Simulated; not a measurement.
Results of a calculation; reference values are marked as such.
All-electron atom: Cf XIII in [Rn] (not the ground configuration). Level of theory: scalar-relativistic Kohn-Sham, LDA (Slater exchange, Perdew-Wang correlation), spin-unpolarised, spherical densities, point nucleus (a radial shooting solver on a logarithmic mesh with Libxc functionals).

Unscreened Slater integrals over Kohn-Sham orbitals (eV). Empty in this configuration: 5f.

integral    value
F0(6p,6p)  18.945
F2(6p,6p)  10.435
F0(6p,6s)  20.080
G1(6p,6s)  12.764
F0(6p,5d)  22.492
F2(6p,5d)  8.4823
G1(6p,5d)  2.4354
G3(6p,5d)  2.4511
F0(6p,5p)  22.980
F2(6p,5p)  7.7309
G0(6p,5p)  1.4175
G2(6p,5p)  1.9718
F0(6p,5f)  21.601
F2(6p,5f)  9.4809
G2(6p,5f)  4.6691
G4(6p,5f)  3.8163
F0(6s,6s)  21.598
F0(6s,5d)  24.943
G2(6s,5d)  4.3647
F0(6s,5p)  25.579
G1(6s,5p)  2.5953
F0(6s,5f)  23.730
G3(6s,5f)  6.3230
F0(5d,5d)  33.135
F2(5d,5d)  17.606
F4(5d,5d)  12.091
F0(5d,5p)  35.001
F2(5d,5p)  18.436
G1(5d,5p)  23.134
G3(5d,5p)  14.672
F0(5d,5f)  29.997
F2(5d,5f)  15.332
F4(5d,5f)  10.277
G1(5d,5f)  18.921
G3(5d,5f)  11.941
G5(5d,5f)  8.6304
F0(5p,5p)  37.337
F2(5p,5p)  20.122
F0(5p,5f)  31.301
F2(5p,5f)  15.298
G2(5p,5f)  13.543
G4(5p,5f)  9.3298
F0(5f,5f)  27.685
F2(5f,5f)  14.378
F4(5f,5f)  9.6779
F6(5f,5f)  7.2251

The run behind this took 0.2 s (wall time) on one thread (processor not recorded).
